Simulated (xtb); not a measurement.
H3ClSi, triplet, at the geometry of the source list (a higher spin typed on purpose: for a closed-shell molecule this is an excited state); GFN2-xTB with ALPB(water) run with xtb.

This input is right and runs as meant.

The xtb input:
```
$ xtb mol.xyz --gfn 2 --chrg 0 --uhf 2 --alpb water --json

# file mol.xyz
5

Si    -0.12910000    -0.00570000    -0.00460000
Cl     1.87810000     0.08360000     0.06760000
H     -0.50430000    -0.99840000    -1.00530000
H     -0.63000000     1.31380000    -0.37260000
H     -0.61480000    -0.39330000     1.31500000
```

It converges to -7.62161 Eh.

Edit:
```diff
 # file mol.xyz
-5
+6
```

Task: What does the program do after this edit?

Result: The first line of the XYZ file counts one atom too many. The program stops before any SCF cycle: `-1- Error: Atom number missmatch in xyz file`.

Edit:
```diff
-H     -0.50430000    -0.99840000    -1.00530000
+H    -0,50430000   -0.99840000   -1.00530000
```

Task: What does the program do after this edit?

Result: A coordinate of atom 3 has a decimal comma. The run ends without an error, but with the wrong result: -7.63097 Eh against -7.62161 Eh for the correct input (-5.87 kcal/mol). Signs: gap 1.11 eV in place of 0.76 eV; gradient norm 0.112 Eh/bohr in place of 0.109 Eh/bohr.

Edit:
```diff
-Si    -0.12910000    -0.00570000    -0.00460000
-Cl     1.87810000     0.08360000     0.06760000
-H     -0.50430000    -0.99840000    -1.00530000
-H     -0.63000000     1.31380000    -0.37260000
-H     -0.61480000    -0.39330000     1.31500000
+Si   -0.24396364   -0.01077144   -0.00869274
+Cl    3.54909463    0.15798110    0.12774549
+H    -0.95298888   -1.88670256   -1.89974167
+H    -1.19052746    2.48272218   -0.70411195
+H    -1.16180362   -0.74322928    2.48498985
```

Task: Predict the outcome of the edited job.

Result: Coordinates in bohr were typed where the program reads ångström. The run ends without an error, but with the wrong result: -7.44160 Eh against -7.62161 Eh for the correct input (113.0 kcal/mol). Signs: gap 0.85 eV in place of 0.76 eV; gradient norm 0.044 Eh/bohr in place of 0.109 Eh/bohr.

Edit:
```diff
-$ xtb mol.xyz --gfn 2 --chrg 0 --uhf 2 --alpb water --json
+$ xtb mol.xyz --gfn 2 --chrg 0 --uhf 2 --alpb water --iterations 3 --json
```

Task: Predict the outcome of the edited job.

Result: --iterations 3 is too few SCF cycles. The run doesn't converge: `-1- scf: Self consistent charge iterator did not converge`.
